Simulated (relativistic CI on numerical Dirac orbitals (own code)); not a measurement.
## Sensitivity of the levels of Og56+ to α and to the nuclear radius

These numbers are calculated, not measured: Dirac-Coulomb-Breit CI, orbitals from a KLI potential per configuration, derivatives by finite differences, unscaled Slater integrals, QED left out (own radial code, finite nucleus).

CI space (outside the closed core [Kr] 4d10): 4f14 5s2, 4f14 5s 5p, 4f14 5p2, 4f14 5s 5d, 4f14 5s 5f, 4f14 5d2, 4f12 5s2 5p2, 4f13 5s2 5p. Levels of other configurations are missing.

With x = (α/α₀)² − 1 an excitation energy changes as ω = ω₀ + qx; K = 2q/ω₀ is the relative enhancement. Terms are leading LS components, so labels can repeat. The field-shift factor is F = δν/δ⟨r²⟩ for the transition from the lowest level.

Lowest level 4f14 5s2 1S_0.

```tsv
Level	ω₀ (cm⁻¹)	q (cm⁻¹)	K	F (GHz/fm²)
4f14 5s 5p 3P°_0	930507	64330	0.138	-48800
4f14 5s 5p 3P°_1	1005596	90510	0.18	-49000
4f14 5p2 3P_0	2091080	204700	0.196	-98200
4f14 5s 5p 3P°_2	4169533	6.306e+06	3.02	-68200
4f14 5s 5p 1P°_1	4289899	6.229e+06	2.9	-67300
4f13 5s2 5p 3D_3	4418911	-7.754e+06	-3.51	21500
4f13 5s2 5p 3G_4	4424803	-7.75e+06	-3.5	21500
4f13 5s2 5p 3G_3	4821685	-7.396e+06	-3.07	21800
4f13 5s2 5p 3F_2	4840926	-7.372e+06	-3.05	21700
4f14 5p2 3P_1	5254274	6.374e+06	2.43	-117000
4f14 5p2 1D_2	5268871	6.37e+06	2.42	-116000
4f14 5s 5d 3D_1	5760151	6.402e+06	2.22	-67600
4f14 5s 5d 3D_2	5796936	6.385e+06	2.2	-68000
```

At this charge energies of transitions that change n are usually good to better than 1 %, and those within a shell (Δn = 0) to a few per cent.
